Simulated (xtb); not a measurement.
F₃Ge, charge +1, singlet, from a rough starting geometry (a state made from the parent by changing its charge).

The xtb input:
```
$ xtb mol.xyz --gfn 2 --chrg 1 --opt vtight --json

# file mol.xyz
4

F     -1.09895985    -1.26665184     0.02415349
Ge    -0.01447101     0.09776035     0.01358725
F      1.64873122    -0.26618543    -0.03557822
F     -0.62259614     1.57328465    -0.02616564
```

Problem. What does this run give for the HOMO-LUMO gap, total energy at the end of the optimisation?

Solution. 
```json
{
 "HOMO-LUMO gap": "4.07 eV",
 "total_energy_at_the_end_of_the_optimisation": "-15.6315 Eh"
}
```
